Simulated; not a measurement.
Calculated with an electronic-structure code (gas phase, PBE0-D4/def2-TZVP geometries, no zero-point term in ΔE). CCSD(T)/CBS adds triple-zeta CCSD(T) − MP2 to the extrapolated MP2 energy (def2 sets, frozen cores). Elements past krypton have def2 core potentials. For Nb outer-core shells are correlated without core-valence functions, which leaves a few kJ/mol of doubt a bond. Each species was taken in one conformer, which may not be the lowest.

Consider the redistribution: `[NH]=[Nb]([NH2])([OH])[F]` + `C=C[SiH2][SiH2]O` → `[NH]=[Nb]([NH2])([OH])[OH]` + `C=C[SiH2][SiH2]F`.

`[NH]=[Nb]([NH2])([OH])[F]`:

Cartesian coordinates in Å:
```
N 0.292 0.955 1.359
Nb 0.071 0.419 -0.286
N -1.257 -1.022 -0.132
O 1.696 -0.258 -1.004
F -0.566 1.819 -1.385
H 0.440 1.388 2.258
H -1.525 -1.608 -0.911
H -1.715 -1.325 0.713
H 2.562 -0.368 -0.611
```

`C=C[SiH2][SiH2]O`:

```xyz
13

C    -1.497    0.259    2.083
C    -0.300    0.152    1.513
Si    0.083   -1.042    0.138
Si    0.615    0.117   -1.825
O     1.871    1.126   -1.437
H    -2.330   -0.376    1.791
H    -1.701    0.983    2.868
H     0.493    0.820    1.848
H    -1.113   -1.898   -0.110
H     1.231   -1.919    0.504
H    -0.561    0.896   -2.317
H     0.998   -0.815   -2.928
H     2.211    1.697   -2.128
```

`[NH]=[Nb]([NH2])([OH])[OH]`:

Cartesian coordinates in Å:
```
N 1.601 0.320 -0.414
Nb 0.027 -0.259 0.082
N -1.167 1.289 -0.211
O 0.022 -0.777 1.922
O -0.532 -1.752 -0.973
H 2.537 0.583 -0.680
H -2.158 1.269 -0.015
H -0.897 2.192 -0.567
H 0.698 -0.703 2.594
H -0.131 -2.163 -1.738
```

`C=C[SiH2][SiH2]F`:

Z-matrix (Å, degrees):
```
Si
C 1 1.860
Si 1 2.347 2 110.7
H 1 1.490 2 109.3 3 -119.0
H 1 1.490 2 111.1 3 120.7
C 2 1.330 1 123.5 3 113.5
H 2 1.089 1 118.3 3 -64.9
F 3 1.610 1 109.2 2 57.6
H 3 1.488 1 112.3 2 176.7
H 3 1.487 1 111.5 2 -61.0
H 6 1.086 2 121.8 1 1.6
H 6 1.086 2 122.0 1 -178.6
```

| level | ΔE (kJ/mol) |
| --- | --- |
| SCS-MP2/def2-QZVPP | -2.8 |
| CCSD/CBS(def2) | -3.1 |

Task: What does CCSD(T)/CBS give? (An estimate is asked.)

Result: The calculation gave: -3.1 kJ/mol. The listed levels differ from it by 0.3, 0.0 kJ/mol.

Largest T1 diagnostic among the species: 0.021, so the coupled-cluster value is less sure than usual.

CCSD(T)/CBS has its own doubt, a few kJ/mol and more with outer-core shells, so smaller differences from it don't rank the levels.

Wall-clock times of runs on species here (9 to 13 atoms): MP2/def2-QZVPP single point (4 runs), 14 to 32 s each; PBE0-D4/def2-TZVP relaxation (4 runs), 17 to 40 s each; PBE0-D4/def2-TZVP vibrational analysis (3 runs), 1.7 to 3.4 min each. They ran on 4 threads of various Arm Neoverse and Intel Xeon processors (where recorded). Some hosts were shared, and the program was a development build.
